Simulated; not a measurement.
Reaction (substitution at a C–N bond): `C/N=C/O` + `[F][Sn][SH]` → `C[S][Sn][F]` + `N=CO`

Gas-phase electronic energies from the program, PBE0-D4/def2-TZVP geometries. CCSD(T)/CBS is the MP2 limit (def2-TZVPP, def2-QZVPP) plus CCSD(T) − MP2 in def2-TZVPP, frozen cores. This one scheme is used for every species. DFT in def2-TZVPP. def2 core potentials past Kr. For Sn outer-core shells are correlated without core-valence functions, which leaves a few kJ/mol of doubt a bond. One conformer a species, not always the lowest.

| level | ΔE (eV) |
| --- | --- |
| PBE0-D4 | -0.11 |
| r2SCAN | -0.12 |
| HF/def2-TZVPP | -0.03 |
| MP2/def2-QZVPP | -0.14 |

(1) What does CCSD(T)/CBS give? (Estimate.)

Largest T1 diagnostic among the species: 0.016.

Answers

(1) The program gave: -0.13 eV. The listed levels differ from it by 0.02, 0.01, 0.10, -0.01 eV.

Leaving LDA and LC-ωPBE aside and taking each functional with its dispersion term where it has one, the values, not all of them listed here, spread over 0.06 eV, from revPBE-D4 to CAM-B3LYP-D4. LDA lies +0.03 eV from PBE without D4. The D4 term adds −0.04 eV with B3LYP and −0.02 eV with PBE0; it sums over pairs of atoms, weighted by their polarisabilities, and B3LYP, whose exchange is more repulsive, gets the larger term. In def2-TZVPP, CCSD(T) changes the Hartree–Fock value by −0.07 eV (the triples alone add −0.02 eV) and MP2 changes it by −0.09 eV.

B3LYP here is the variant with VWN-RPA as its local correlation; programs differ in this.

CCSD(T)/CBS has its own doubt, a few kJ/mol and more with outer-core shells, so smaller differences from it don't rank the levels.

Wall times of runs on species here (4 to 9 atoms): revPBE-D4/def2-TZVPP single point (4 runs), 0.45 to 2.5 s each; PBE-D4/def2-TZVPP single point (4 runs), 0.55 to 3.1 s each; CCSD(T)/def2-TZVPP single point (4 runs), 4.7 s to 2.5 min each; CCSD(T)/def2-QZVPP single point (2 runs), 39 s to 9.2 min each. They ran on 2 to 4 threads of various AMD EPYC, Arm Neoverse and Intel Xeon processors (where recorded). Some hosts were shared with other jobs. The program was a development build.
